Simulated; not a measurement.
Loss of CH4: C4H9BF2 → C3H5BF2 + CH4

Species: C4H9BF2 `CC(C)CB(F)F`, singlet; C3H5BF2 `C=CCB(F)F`, singlet; CH4 (methane) `C`, singlet. This is a balance of energies; it says nothing on the path, which may need atoms to shift.

Shapes, held fixed at every level: PBE0-D4/def2-TZVP. Flexible molecules stand in one conformer, not always the lowest. Programs: an electronic-structure code. The zero-point and thermal change to 298 K, harmonic and unscaled (PBE0-D4/def2-TZVP), is -12.7 kJ/mol.

Question: Estimate ΔH(298 K) of this reaction.

Answer: MP2/def2-TZVPP gives ΔH(298 K) = +90.8 kJ/mol; the levels span +66.4 to +119.6. The median of the levels is +87.8. No measured value is set beside it here. 

| level | kind | ΔH(298 K) (kJ/mol) |
| --- | --- | --- |
| HF/def2-SVP | Hartree–Fock | +66.4 |
| SPW92/def2-TZVPP | LDA | +119.6 |
| r2SCAN-D4/def2-TZVPP | meta-GGA | +84.3 |
| r2SCAN0-D4/def2-TZVPP | global hybrid | +93.5 |
| wB97M-V/def2-TZVPP | range-separated hybrid | +84.8 |
| wB97X-V/def2-TZVPP | range-separated hybrid | +93.0 |
| B2PLYP/def2-TZVPP | double hybrid | +67.6 |
| MP2/def2-TZVPP | perturbation theory | +90.8 |

Run times: 27 timed runs behind this (inputs of 5 to 16 atoms) needed 0.2 s to 4.2 min of wall time each (median 2.6 s), on 2 to 8 threads of AMD EPYC 9R45 or Arm Neoverse V1 (where recorded). Some hosts were shared, so the times are rough. The program was a development build.
